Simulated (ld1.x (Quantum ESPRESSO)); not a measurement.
## Logarithmic derivatives: bismuth (Bi), TM

ld1.x (Quantum ESPRESSO) 7.5 input, shortened:

```
&input
   title='Bi', zed=83., rel=2, dft='PZ', iswitch=3,
   config='[Xe] 4f14 5d10 6s2 6p3', rel_dist='average'
 /
 &inputp
   pseudotype=2, tm=.true., lloc=-1, rcloc=0.90,
   nlcc=.true., rcore=0.75
 /
3
6S  1  0   2.00   0.00  2.00  2.00  0.0
6P  2  1   3.00   0.00  1.90  1.90  0.0
5D  3  2  10.00   0.00  1.05  1.05  0.0
 &test
   configts(1)='5d10 6s2 6p3'
 /
```

Open shells are filled in proportion to 2j + 1 (rel_dist='average').

The phase is arctan(r·u′/u) with u = r·R(r), unwrapped; energies in Ry, scanned from -4 to 5 Ry. A pole is an energy at which the radial function vanishes at the test radius. The pseudo phase is shifted by a multiple of π to meet the all-electron one at the reference energy, and phase errors are pseudo minus all-electron; the curves can meet again beyond the range given. Levels narrower than the energy grid can be missing from the lists of poles.

**Question.** For each channel, where are the poles, and over which energies does the pseudopotential scatter like the atom?

**Answer.**

```json
{"channel": "s", "radius (bohr)": "2.20", "reference energy (Ry)": "-1.08", "poles, all-electron": "1.66", "poles, pseudo": "1.65", "unbroken range about the reference energy with phases within 0.05 rad": "the whole range", "phase error 1 Ry above the reference energy (rad)": "+0.000"}
{"channel": "p1/2", "radius (bohr)": "2.20", "reference energy (Ry)": "-0.46", "poles, all-electron": "3.28", "poles, pseudo": "2.12", "unbroken range about the reference energy with phases within 0.05 rad": "below 1.4", "phase error 1 Ry above the reference energy (rad)": "-0.025"}
{"channel": "p3/2", "radius (bohr)": "2.20", "reference energy (Ry)": "-0.31", "poles, all-electron": "4.44", "poles, pseudo": "1.23", "unbroken range about the reference energy with phases within 0.05 rad": "below 0.2", "phase error 1 Ry above the reference energy (rad)": "-0.201"}
{"channel": "d3/2", "radius (bohr)": "2.20", "reference energy (Ry)": "-2.12", "poles, all-electron": "-1.79", "poles, pseudo": "-1.79", "unbroken range about the reference energy with phases within 0.05 rad": "below 2.2", "phase error 1 Ry above the reference energy (rad)": "-0.000"}
{"channel": "d5/2", "radius (bohr)": "2.20", "reference energy (Ry)": "-1.90", "poles, all-electron": "-1.51", "poles, pseudo": "-1.51", "unbroken range about the reference energy with phases within 0.05 rad": "below 2.3", "phase error 1 Ry above the reference energy (rad)": "-0.001"}
```

Note: ghost states, extra bound levels that the all-electron valence spectrum of the same l lacks: s at -605.4 eV, p1/2 at -295.5 eV, p3/2 at -244.3 eV, s at -70.5 eV. A true bound ghost makes a file unfit for plane-wave use.

Phases in the p3/2 channel:

```csv
E (Ry),all-electron,pseudo
-4.00,1.321,1.304
-3.76,1.310,1.293
-3.52,1.298,1.281
-3.28,1.285,1.268
-3.04,1.270,1.254
-2.80,1.253,1.237
-2.56,1.234,1.218
-2.32,1.211,1.195
-2.08,1.184,1.169
-1.84,1.152,1.137
-1.60,1.113,1.099
-1.36,1.064,1.051
-1.12,1.001,0.990
-0.88,0.918,0.910
-0.64,0.804,0.800
-0.40,0.645,0.645
-0.16,0.420,0.417
0.08,0.116,0.092
0.32,-0.236,-0.317
0.56,-0.562,-0.721
0.80,-0.813,-1.053
1.04,-0.993,-1.332
1.28,-1.120,-1.642
1.52,-1.212,-2.206
1.76,-1.281,-3.286
2.00,-1.335,-3.917
2.24,-1.378,-4.168
2.48,-1.413,-4.300
2.72,-1.443,-4.383
2.96,-1.468,-4.442
3.20,-1.489,-4.486
3.44,-1.508,-4.521
3.68,-1.526,-4.550
3.92,-1.541,-4.574
4.16,-1.555,-4.595
4.40,-1.569,-4.613
4.64,-1.581,-4.629
4.88,-1.593,-4.644
```

Timing: the run behind this took 3 s on one thread (processor not recorded).
